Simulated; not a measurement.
All-electron atom: Cl4+ in [Ne] 3s1.5 3p1 4p0.5 (fractional occupations, a model configuration). Method: scalar-relativistic Kohn-Sham, PBE, spin-polarised, spherical densities, finite nucleus; open shells are filled with parallel spins first; Fermi nuclear charge, rms radius 3.3654 fm; computed with a radial shooting solver on a logarithmic mesh with Libxc functionals.

Normalised radial functions P(r) = r R(r), r in bohr:

r	2s down	3s down	3p down
0.007306	0.2515	0.0954	0.0031
0.009437	0.3123	0.1184	0.0050
0.01219	0.3834	0.1453	0.0081
0.01587	0.4662	0.1766	0.0132
0.0205	0.5521	0.2090	0.0211
0.02649	0.6360	0.2405	0.0334
0.03421	0.7054	0.2662	0.0521
0.04455	0.7413	0.2787	0.0809
0.05755	0.7147	0.2666	0.1210
0.07434	0.5969	0.2187	0.1756
0.09603	0.3608	0.1245	0.2454
0.125	-0.0167	-0.0241	0.3288
0.1615	-0.4865	-0.2047	0.4087
0.2086	-0.9828	-0.3840	0.4648
0.2695	-1.3859	-0.4999	0.4639
0.3509	-1.5703	-0.4763	0.3650
0.4533	-1.4576	-0.2648	0.1512
0.5856	-1.1070	0.1149	-0.1658
0.7564	-0.6692	0.5554	-0.5221
0.985	-0.2996	0.8943	-0.8158
1.272	-0.0977	0.9624	-0.9140
1.644	-0.0208	0.7606	-0.7846
2.123	-0.0026	0.4372	-0.5098
2.765	-0.0001	0.1678	-0.2321
3.571	0.0000	0.0415	-0.0712
4.613	0.0000	0.0057	-0.0129
5.959	0.0000	0.0004	-0.0012
7.759	0.0000	0.0000	0.0000
10.02	0.0000	0.0000	0.0000

2s down: eigenvalue -321.40 eV, 1 radial node at r = 0.124 bohr, <r> = 0.442 bohr, 90 % of the charge inside 0.691 bohr. 3s down: eigenvalue -75.098 eV, 2 radial nodes at r = 0.120, 0.546 bohr, <r> = 1.34 bohr, 90 % of the charge inside 1.97 bohr. 3p down (empty): eigenvalue -60.702 eV, 1 radial node at r = 0.516 bohr, <r> = 1.42 bohr, 90 % of the charge inside 2.14 bohr.

Time and hardware: the calculation behind this took 0.14 s of wall time on one thread of Intel Xeon Platinum 8488C. The host was shared with other jobs, which can slow a run.
